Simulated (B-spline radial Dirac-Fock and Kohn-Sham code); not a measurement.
## Th⁵⁺: eigenvalues, ΔSCF and the reference

System: Th⁵⁺ in the configuration [Xe] 4f14 5d10 6s2 6p5.

The density-functional columns are spherical, spin-unpolarised Dirac-Kohn-Sham results without Breit or QED terms: −ε is minus the orbital energy of the initial state and ΔSCF the difference of two total energies. The reference in the last column comes from Dirac-Fock energy differences between relaxed states, corrected for Breit and QED terms. All numbers are from a radial atomic solver, in eV; a selection of levels is shown. The Kohn-Sham columns are given as differences from the reference. For the 1s level of heavy atoms much of the gap between ΔSCF and the reference is the Breit and QED part, -681.3 eV here; for other levels the error of the functional can be larger.

| level | PBE −ε − DF | PBE ΔSCF − DF | LDA −ε − DF | LDA ΔSCF − DF | Dirac-Fock |
| --- | --- | --- | --- | --- | --- |
| 1s | +10.7 | +759.1 | -70.5 | +675.0 | 109701.9 |
| 2s | -173.7 | -29.1 | -186.7 | -41.7 | 20537.1 |
| 2p1/2 | -110.7 | +78.1 | -117.1 | +71.8 | 19752.1 |
| 2p3/2 | -150.7 | -1.7 | -153.5 | -4.4 | 16359.5 |
| 3s | -112.0 | -66.0 | -115.4 | -69.3 | 5250.7 |
| 3p1/2 | -90.3 | -40.6 | -91.7 | -41.9 | 4897.0 |
| 3p3/2 | -92.3 | -49.1 | -92.8 | -49.5 | 4112.9 |
| 3d3/2 | -68.6 | -16.8 | -68.4 | -16.5 | 3552.3 |
| 3d5/2 | -71.3 | -21.7 | -71.0 | -21.4 | 3393.6 |
| 4s | -67.7 | -45.4 | -69.4 | -47.1 | 1395.2 |
| 4p1/2 | -58.4 | -36.0 | -59.2 | -36.8 | 1236.5 |
| 4p3/2 | -57.1 | -36.5 | -58.0 | -37.3 | 1032.6 |
| 4d3/2 | -43.3 | -22.6 | -43.4 | -22.6 | 777.8 |
| 4d5/2 | -43.1 | -22.8 | -43.2 | -22.9 | 740.2 |
| 4f5/2 | -22.6 | -1.8 | -22.2 | -1.4 | 403.7 |
| 4f7/2 | -22.9 | -2.4 | -22.5 | -1.9 | 394.5 |
| 5s | -27.6 | -15.0 | -27.3 | -14.8 | 356.6 |
| 5p1/2 | -21.8 | -9.7 | -21.5 | -9.3 | 293.9 |
| 5d3/2 | -10.4 | -0.1 | -10.2 | +0.1 | 152.1 |
| 5d5/2 | -10.4 | -0.3 | -10.3 | -0.1 | 145.2 |
| 6s | -8.4 | -1.2 | -8.0 | -0.8 | 99.25 |
| 6p | -5.1 | +1.1 | -4.8 | +1.4 | 72.80 |

Values without a named source are computed, but for edge energies of neutral atoms, which are taken from tables.

Time and hardware: one of the runs behind this took 10 s of wall time on one thread of Intel Xeon 6975P-C (Granite Rapids). The host was shared with other jobs, which can slow a run.
